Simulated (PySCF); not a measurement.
PySCF input:

```python
from pyscf import gto, scf, dft

mol = gto.M(
    atom='''
    C    -1.04781679    0.10932284   -0.37262433
    Si    0.55917462   -0.05617424    0.25288161
    H    -1.75364330   -0.72226473   -0.31024367
    H    -1.53931018    1.08500344   -0.38271922
    H     1.75140953   -0.23223646   -0.61163372
    ''',
    basis='def2-tzvpd',
    charge=1,
    spin=0,
    verbose=4,
)

mf = dft.RKS(mol, xc='tpssh').density_fit(auxbasis='def2-universal-jkfit')
mf.grids.level = 3
mf.conv_tol = 1e-9
mf.max_cycle = 100
mf.max_memory = 1500
mf.kernel()
if not mf.converged:
    mf = mf.newton()
    mf.kernel(mf.make_rdm1())
mf.analyze()
```

Problem. Which total energy does the run end on?

Solution. -329.02967 Eh (TPSSh/def2-TZVPD).
